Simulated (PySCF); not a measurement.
Isomers of C2H4N2. All species are isolated molecules in the gas phase. One relaxed conformer stands for each flexible species; it need not be the lowest. Strings in code marks are SMILES.

Calculation: B3LYP-D3(BJ)/def2-TZVP (PySCF). B3LYP has the VWN-RPA correlation part, as in Gaussian. 

| species | HOMO (eV) | LUMO (eV) |
|---|---|---|
| `C(#N)NC` | -7.28 | -0.02 |
| `[H]/N=C\C=N/[H]` (N–C–C–N torsion 180°) | (withheld) | -2.30 |
| `CN=C=N` | (withheld) | – |
| `N=C=CN` | -5.62 | -0.67 |
| `N(/[H])=C/N=C` (C–N–C–N torsion 68°) | -7.32 | -1.56 |
| `NC#CN` | -5.76 | – |

Question: Some entries are withheld; supply them.

Answer: 
- `[H]/N=C\C=N/[H]` (N–C–C–N torsion 180°), HOMO (eV): -7.58
- `CN=C=N`, HOMO (eV): -7.41
